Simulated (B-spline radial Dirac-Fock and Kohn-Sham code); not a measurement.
## What relativity does to the binding energies of Ra⁵⁺

System: the Ra⁵⁺ ion, configuration 1s2 2s2 2p6 3s2 3p6 3d10 4s2 4p6 4d10 4f14 5s2 5p6 5d10 6s2 6p3.

Both columns are ΔSCF binding energies of the configuration average from a radial B-spline solver: non-relativistic Hartree-Fock with a point nucleus, and Dirac-Fock with a finite nucleus and the Coulomb interaction alone, averaged over the two j levels with weights 2j+1.

| shell | Hartree-Fock (eV) | Dirac-Fock (eV) | shift (eV) | shift (%) |
| --- | --- | --- | --- | --- |
| 1s | 92184.6 | 104601.5 | +12416.90 | +13.47 |
| 2s | 15991.5 | 19385.6 | +3394.10 | +21.22 |
| 2p | 15421.5 | 16581.0 | +1159.51 | +7.52 |
| 3s | 4045.3 | 4909.1 | +863.82 | +21.35 |
| 3p | 3770.0 | 4098.2 | +328.21 | +8.71 |
| 3d | 3261.4 | 3231.9 | -29.52 | -0.91 |
| 4s | 1053.9 | 1281.1 | +227.20 | +21.56 |
| 4p | 928.1 | 1008.6 | +80.48 | +8.67 |
| 4d | 696.1 | 683.5 | -12.57 | -1.81 |
| 4f | 375.3 | 343.6 | -31.70 | -8.45 |
| 5s | 269.6 | 318.9 | +49.28 | +18.28 |
| 5d | 135.1 | 129.0 | -6.15 | -4.56 |
| 6s | 78.18 | 88.01 | +9.83 | +12.58 |
| 6p | 64.59 | 66.60 | +2.01 | +3.11 |

Relativity binds 1s, 2s, 2p, 3s, 3p, 4s, 4p, 5s, 6s, 6p more strongly, among those listed most of all 4s in relative terms, and 3d, 4d, 4f, 5d more weakly, because the contracted s and p shells screen the nucleus better.

Values without a named source are computed, but for edge energies of neutral atoms, which are taken from tables.
